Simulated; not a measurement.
Results of a calculation; reference values are marked as such.
All-electron atom: the chromium ion Cr4+ in [Ar] 3d2. Level of theory: scalar-relativistic Kohn-Sham, r2SCAN, spin-polarised, spherical densities, finite nucleus; open shells are filled with parallel spins first; meta-GGA in the generalised Kohn-Sham scheme; Fermi nuclear charge, rms radius 3.6452 fm (a radial shooting solver on a logarithmic mesh with Libxc functionals).

Normalised radial functions P(r) = r R(r), r in bohr:

```
   r/bohr * 2p up, o 3p down, + 3d up (the largest magnitude, 1.89, reaches the edge; | marks zero, & curves that meet)
 0.004557                             &
  0.00669                             &
 0.009822                             &*
  0.01454                             &*
  0.02134                             +o*
  0.03133                             + o *
  0.04637                             +  o    *
  0.06808                             +    o       *
  0.09995                             |+     o           *
   0.1479                             | +     o                *
   0.2172                             |   +  o                   *
   0.3188                             |o     +              *
   0.4718                    o        |          &
   0.6927             o               |   *         +
    1.017               o             |*           +
    1.505                      o      *       +
     2.21                           o *   +
    3.244                             &+
    4.801                             &
    7.049                             &
```

2p up: eigenvalue -629.59 eV, 0 radial nodes, <r> = 0.260 bohr, 90 % of the charge inside 0.426 bohr. 3p down: eigenvalue -102.98 eV, 1 radial node at r = 0.329 bohr, <r> = 0.920 bohr, 90 % of the charge inside 1.40 bohr. 3d up: eigenvalue -58.993 eV, 0 radial nodes, <r> = 1.01 bohr, 90 % of the charge inside 1.65 bohr.

Time and hardware: the calculation behind this needed 0.17 s (wall time) on one thread (processor not recorded).
